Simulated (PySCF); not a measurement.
## Structure elucidation problem

An unknown has the formula C2H8O4Si2. Its calculated NMR data are:

1H NMR (300 MHz, computed): δ 5.20 (s, 3H), 5.12 (s, 2H), 3.90 (s, 3H).

13C{1H} NMR (computed): δ 160.1, 56.3.

[PySCF: NMR shieldings at PBE0/pcSseg-1/GIAO; GFN2-xTB structure; no solvent; non-relativistic; fast rotation and ring inversion assumed for equivalent nuclei; one computed conformer]

Shifts are taken against calculated references (same method and geometry level): 1H (σref 31.72) and 13C (σref 186.93) vs TMS.

Q: Deduce the structure.

A: 
1. Rings plus π bonds: 1 (no ring in the answer).
2. 2 carbon signals for 2 carbons: no two carbons are equivalent.
3. Carbon types of the structure: 1 × C, 1 × CH3, leaving 5 H on heteroatoms.
4. δC 160.1: carbonate carbon; it is a carbonyl in resonance with an O or N lone pair, the region of acids, esters and amides.
5. δC 56.3: methyl carbon bonded to O; pulled downfield by the heteroatom.
6. δH 5.20: hydrogen on a silicon bonded to O.
7. δH 5.12: hydrogen on a silicon bonded to 2 O.
8. δH 3.90: hydrogen on a methyl carbon bonded to O; its carbon carries O, which withdraws density.

These data were computed for SMILES COC(=O)O[SiH2]O[SiH3].

The shifts were computed for this structure.

Shifts are as computed. Against solution values, carbons near 30 ppm lie about +3 ppm off and those near 130 ppm about +5 ppm. Of 1309 compounds with measured shifts, 239 miss one by over three times the rms of a fit or turn the order of signals round; such compounds aren't used in these exercises. No couplings were computed; multiplicities are counted from neighbouring protons, with m where these are inequivalent, close in shift, in a saturated or five-membered ring or joined by F or P, and br s for small geminal =CH2 splittings.

The PBE0/pcSseg-1 NMR shielding run behind this (16 atoms in its input) took 67 s (wall time) on one thread of Arm Neoverse N1, with a peak memory of 0.98 GiB. The host was shared, so the time is rough.
